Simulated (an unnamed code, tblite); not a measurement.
Species of one formula, Sn2RuC4Cl6O4 (singlet), each relaxed with PBE-D4/def2-SVP in the unnamed code.

In the def2 sets Ru, Sn take a core potential, while STO-3G treats all electrons; there is no spin–orbit coupling. The xTB rows come from tblite. Correlated methods freeze 46 core orbitals; core or outer-core shells of Ru, Sn are correlated, in sets that lack core-valence functions. Single mean-field runs in def2-TZVP are fitted with def2-universal-jkfit.

A: At MP2/def2-SVP the test of the restricted singlet for broken spin symmetry was undecided. B: At MP2/def2-SVP the test of the restricted singlet for broken spin symmetry was undecided.

Other spin states weren't relaxed.

A: cis-Ru(SnCl3)2(CO)4 (Sn2RuC4Cl6O4)

B: trans-Ru(SnCl3)2(CO)4 (Sn2RuC4Cl6O4)

**Question.** Estimate their order by electronic energy at PBE0-D4/def2-TZVP, counted from the lowest.

**Answer.** B (0.0) < A (3.0), in kcal/mol.

**Question.** Do the other levels pick the same lowest one?

**Answer.** Not HF/STO-3G, MP2/def2-SVP. Energies above each level's lowest (kcal/mol):

| level | A | B |
| --- | --- | --- |
| GFN1-xTB | 4.2 | 0.0 |
| GFN2-xTB | 2.6 | 0.0 |
| HF/STO-3G | 0.0 | 3.7 |
| HF/def2-SVP | 8.0 | 0.0 |
| LDA (SPW92)/def2-TZVP | 0.9 | 0.0 |
| PBE-D4/def2-SVP | 0.9 | 0.0 |
| PBE-D4/def2-TZVP | 2.2 | 0.0 |
| r2SCAN-D4/def2-TZVP | 2.5 | 0.0 |
| PBE0-D4/def2-SVP | 1.8 | 0.0 |
| PBE0-D4/def2-TZVP | 3.0 | 0.0 |
| RPA@PBE/def2-SVP | 0.0 | 0.0 |
| MP2/def2-SVP | 0.0 | 1.1 |
Point groups (tolerance 0.1 Å): A not assigned, B not assigned. A and B have the same bonds, so they are conformers or stereoisomers.

Cost (inputs of 17 atoms, on AMD EPYC 7R13), for example: r2SCAN-D4/def2-TZVP single point in the unnamed code (2 runs), 4.5 to 4.7 s each on one NVIDIA H100 GPU, with 2 threads. Each time covers all that its run computed. The hosts and some GPUs were shared, so the times are rough. The unnamed code was a development build.
